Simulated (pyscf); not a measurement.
HO–Ga(SiH₃)–Cl -> Cl–Ga [singlet] + HO–SiH₃ (1,1-elimination; singlet surface; Ga–O, Ga–Si broken, O–Si formed). Single points on ωB97X-D3(BJ)/def2-SVP structures (PySCF, gas phase). MP2 and CC: frozen core, UHF for open shells. ΔMP2 is the change of the MP2 total energy from the triple- to the quadruple-zeta basis. Energies in eV from the reactant's lowest structure found, which keeps one soft imaginary mode (26i cm⁻¹) and so is not a strict minimum.

| level | barrier | reaction energy |
|---|---|---|
| r²SCAN/def2-TZVP | 1.12 | +0.14 |
| PBE0-D3(BJ)/def2-TZVP | ? | +0.10 |
| ωB97M-D3(BJ)/def2-TZVP | 1.12 | -0.18 |
| HF/def2-TZVP | 1.59 | -0.35 |
| CCSD/def2-TZVPP | 1.34 | +0.03 |
| CCSD(T)/def2-TZVPP | 1.27 | +0.09 |
| CCSD(T)/def2-TZVPP + ΔMP2(QZVPP) | ? | ? |

Q: Fill in the missing entries.

A: 
- PBE0-D3(BJ)/def2-TZVP, barrier: 1.15
- CCSD(T)/def2-TZVPP + ΔMP2(QZVPP), barrier: 1.24
- CCSD(T)/def2-TZVPP + ΔMP2(QZVPP), reaction energy: +0.02

On the product side the descent ends in a bound adduct, 0.43 eV under the separated species and 1.50 eV under the saddle at ωB97X-D3(BJ)/def2-TZVP. One saddle was located; it need not be the lowest between these sides. The CCSD(T) − MP2 part came from the unnamed code, without density fitting, on the same reference. The frozen core leaves the outer d or s,p core shells of the metals and heavy elements correlated in the MP2 and CC values, and def2-TZVPP describes them poorly, which can shift differences by a few kcal/mol. Elements up to Kr have no core potential and no relativistic terms here.
